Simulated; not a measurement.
Species: Cm+. Configuration: [Rn] 5f7 7s2.

Method: scalar-relativistic Kohn-Sham, XLYP, spin-polarised, spherical densities, finite nucleus; open shells are filled with parallel spins first (spin-orbit coupling, left out, can overturn this in heavy ions); Fermi nuclear charge, rms radius 5.8153 fm; computed with a radial shooting solver on a logarithmic mesh with Libxc functionals.

Energy parts (hartree):
total: -31202.0619
kinetic: 37338.0346
electron-nucleus: -79532.6699
Hartree: 11505.0055
exchange-correlation: -512.4321

Orbitals (lengths in bohr, moments of r in powers of bohr; <r^-3> diverges for s and p1/2):
| orbital | occ. | eigenvalue (hartree) | <r^-3> | <r^4> | <r> |
|---|---|---|---|---|---|
| 1s down | 1 | -4730.625 | - | 1.557e-07 | 0.01280 |
| 1s up | 1 | -4730.625 | - | 1.557e-07 | 0.01280 |
| 2s up | 1 | -899.6358 | - | 0.00002086 | 0.05371 |
| 2s down | 1 | -899.6350 | - | 0.00002086 | 0.05371 |
| 2p up | 3 | -736.3093 | 57060 | 0.00001984 | 0.05064 |
| 2p down | 3 | -736.3085 | 57060 | 0.00001984 | 0.05064 |
| 3s up | 1 | -230.5726 | - | 0.0007339 | 0.1387 |
| 3s down | 1 | -230.5421 | - | 0.0007338 | 0.1387 |
| 3p up | 3 | -185.6761 | 14070 | 0.0009042 | 0.1439 |
| 3p down | 3 | -185.6440 | 14080 | 0.0009041 | 0.1439 |
| 3d up | 5 | -149.1307 | 1502 | 0.0007023 | 0.1312 |
| 3d down | 5 | -149.1055 | 1502 | 0.0007021 | 0.1312 |
| 4s up | 1 | -60.49423 | - | 0.01450 | 0.2989 |
| 4s down | 1 | -60.47455 | - | 0.01450 | 0.2989 |
| 4p up | 3 | -45.84606 | 3786 | 0.02057 | 0.3237 |
| 4p down | 3 | -45.82979 | 3784 | 0.02055 | 0.3238 |
| 4d up | 5 | -31.95167 | 371.5 | 0.02551 | 0.3351 |
| 4d down | 5 | -31.93361 | 371.3 | 0.02547 | 0.3351 |
| 4f up | 7 | -17.55305 | 84.55 | 0.02744 | 0.3275 |
| 4f down | 7 | -17.52396 | 84.54 | 0.02733 | 0.3274 |
| 5s up | 1 | -14.02797 | - | 0.2480 | 0.6141 |
| 5s down | 1 | -13.93167 | - | 0.2454 | 0.6124 |
| 5p up | 3 | -9.41091 | 937.3 | 0.4137 | 0.6933 |
| 5p down | 3 | -9.28620 | 947.1 | 0.4091 | 0.6911 |
| 5d up | 5 | -4.77539 | 76.29 | 0.8154 | 0.8058 |
| 5d down | 5 | -4.62702 | 77.20 | 0.8108 | 0.8035 |
| 6s up | 1 | -2.38502 | - | 5.726 | 1.338 |
| 6s down | 1 | -2.25066 | - | 6.041 | 1.353 |
| 6p up | 3 | -1.26700 | 153.3 | 14.35 | 1.660 |
| 6p down | 3 | -1.17079 | 143.2 | 15.93 | 1.697 |
| 5f up | 7 | -0.57976 | 8.660 | 6.606 | 1.205 |
| 5f down | 0 | -0.43719 | 8.304 | 9.112 | 1.257 |
| 7s up | 1 | -0.39019 | - | 263.9 | 3.450 |
| 7s down | 1 | -0.37459 | - | 292.1 | 3.539 |
| 6d up | 0 | -0.32964 | 5.589 | 126.0 | 2.691 |
| 6d down | 0 | -0.29576 | 4.611 | 164.2 | 2.863 |
| 7p up | 0 | -0.21773 | 15.07 | 924.7 | 4.715 |
| 7p down | 0 | -0.21037 | 14.38 | 1017 | 4.830 |

The highest occupied level is 7s down at -10.193 eV. The configuration is held as typed, so some empty levels lie below it. For comparison, the ionisation energy in NIST's Atomic Spectra Database is 12.4 eV (semi-empirical). In exact Kohn-Sham theory the highest level is minus the ionisation energy, but local and semilocal functionals leave it too shallow, through self-interaction and a potential that decays too fast; potentials with the right tail come closer.

Timing: the run behind this needed 0.5 s on one thread (processor not recorded).
